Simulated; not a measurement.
Reactions of `C=C=C[SiH2][SiH3]`.

Gas-phase electronic energies from the program, PBE0-D4/def2-TZVP geometries. CCSD(T)/CBS is the MP2 limit (def2-TZVPP, def2-QZVPP) plus CCSD(T) − MP2 in def2-TZVPP, frozen cores. This one scheme is used for every species. def2 core potentials past Kr. For Ge, Se, Sn outer-core shells are correlated without core-valence functions, which leaves a few kJ/mol of doubt a bond. Scalar relativity is left out up to krypton. Each species was taken in one conformer, which may not be the lowest.

```csv
reaction,HF/CBS(def2) (kJ/mol),CCSD(T)/CBS(def2) (kJ/mol)
`C=C=C[SiH2][SiH3]` → `C#C[SiH2]C[SiH3]`,-56,-55
`C=C=C[SiH2][SiH3]` + `N=[CH][SnH3]` → `[SiH3]/N=[CH]\[SnH3]` + `C=C=C[SiH3]`,-42,-32
`C=C=C[SiH2][SiH3]` + `C[SiH](N)O` → `C[SiH](N)O[SiH3]` + `C=C=C[SiH3]`,-135,-105
`C=C=C[SiH2][SiH3]` → `C=C=C([SiH3])[SiH3]`,-24,-17
`C=C=C[SiH2][SiH3]` + H₂O → `C=C=CO` + `[SiH3][SiH3]`,81,96
`C=C=C[SiH2][SiH3]` + `[OH][GeH2][OH]` → `[OH][GeH2][O][SiH3]` + `C=C=C[SiH3]`,-134,-103
`C=C=C[SiH2][SiH3]` + `B[SeH]` → `B[Se][SiH2][SiH3]` + `C=C=C`,-44,-49
`C=C=C[SiH2][SiH3]` → `C#C[SiH2][SiH2]C`,-43,-49
`C=C=C[SiH2][SiH3]` + CH₄ → `C=C=C[SiH2]C` + SiH₄,-5,3
`C=C=C[SiH2][SiH3]` + `SS` → `[SiH3]SS` + `C=C=C[SiH3]`,-61,-56
```

Largest T1 diagnostic: 0.015, for `[SiH3]/N=[CH]\[SnH3]`.

Wall times of runs on species here: CCSD(T)/def2-TZVPP single point (22 runs), 0.3 s to 3.5 min each. They ran on 2 to 4 threads of various AMD EPYC, Arm Neoverse and Intel Xeon processors (where recorded), plus one NVIDIA H100 GPU for one of the runs. Some shared hosts and GPUs; development build.
